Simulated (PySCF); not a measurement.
From one molecule to another.

First species: C4H13NSi2.
InChI=1S/C4H13NSi2/c1-5-7-3-6(2)4-7/h5-7H,3-4H2,1-2H3/t6-,7-

Second species: C₄H₁₃NSi₂.
Z-matrix (Å and degrees, GFN2-xTB geometry), rows numbered from 1:
```
N 
Si  1  1.7233
C   2  1.9074  1  112.48
C   3  1.5425  2   91.54  1  -113.17
C   4  1.5485  3  100.45  2    -7.20
C   5  1.5252  2  119.24  1   -16.07
Si  6  1.8964  5  113.42  2   -74.56
H   1  1.0066  2  118.75  3   177.64
H   1  1.0076  2  119.03  3    38.98
H   2  1.4610  1  105.69  3   134.53
H   3  1.0872  2  114.60  1   131.59
H   3  1.0877  2  117.48  1     4.54
H   4  1.0905  3  111.20  2   110.21
H   4  1.0901  3  113.15  2  -128.21
H   5  1.0932  2  113.17  1  -145.19
H   6  1.0952  5  109.10  2   163.61
H   6  1.0935  5  109.16  2    48.12
H   7  1.4647  6  109.93  5   -62.22
H   7  1.4676  6  109.94  5    57.88
H   7  1.4664  6  109.30  5   177.62
```

Levels: PBE0/pcSseg-1 for dipole moment, HOMO energy, LUMO energy and HOMO–LUMO gap; GFN2-xTB for rotational constant A and rotational constant C. Geometries: GFN2-xTB. Each structure is a single optimised conformer of the isolated species, non-relativistic unless stated. Electronic properties by PySCF.

Dipoles, sizes and rotational constants follow the conformer. The torsions of the flexible species, by atom-mapped SMILES:
- `[CH3:1][NH:2][Si@H:3]1[CH2:4][Si@H:5]([CH3:6])[CH2:7]1`: C1–N2–Si3–C4 -169°
- `[NH2:1][Si@@H:2]1[CH2:3][CH2:4][C@@H:5]1[CH2:6][SiH3:7]`: C4–C5–C6–Si7 180°, H–N1–Si2–C3 178°, H–N1–Si2–C3 39°

Values for the first species:

```
Dipole moment         : 0.87 D
HOMO energy           : -6.59 eV
LUMO energy           : 0.68 eV
HOMO–LUMO gap         : 7.27 eV
Rotational constant A : 4.531 GHz
Rotational constant C : 0.853 GHz
```

Task: Estimate the same properties for the second species, and the change in each.

Result: 
```json
{"property": "dipole moment", "first": "0.87 D", "second": "0.95 D", "second less first": "+0.08 D"}
{"property": "HOMO energy", "first": "-6.59 eV", "second": "-6.90 eV", "second less first": "-0.31 eV"}
{"property": "LUMO energy", "first": "0.68 eV", "second": "0.50 eV", "second less first": "-0.18 eV"}
{"property": "HOMO–LUMO gap", "first": "7.27 eV", "second": "7.40 eV", "second less first": "+0.13 eV"}
{"property": "rotational constant A", "first": "4.531 GHz", "second": "2.600 GHz", "second less first": "-1.931 GHz"}
{"property": "rotational constant C", "first": "0.853 GHz", "second": "0.898 GHz", "second less first": "+0.045 GHz"}
```

On the first: A dipole of 0.87 D is allowed in C1, and pure rotational transitions are dipole-allowed. The dipole matches unit charges of opposite sign 0.18 Å apart (1 e·Å = 4.8032 D).

On the second: A dipole of 0.95 D is allowed in C1, and pure rotational transitions are dipole-allowed. In atomic units the dipole is 0.37 e·bohr (1 au = 2.5417 D).

Of two timed runs behind this (PBE0/pcSseg-1 NMR shielding; inputs of 20 atoms), the shorter needed 53 s of wall time and the longer 58 s, on one thread of Arm Neoverse N1 or Intel Xeon Platinum 8259CL. The hosts were shared, so the times are rough.
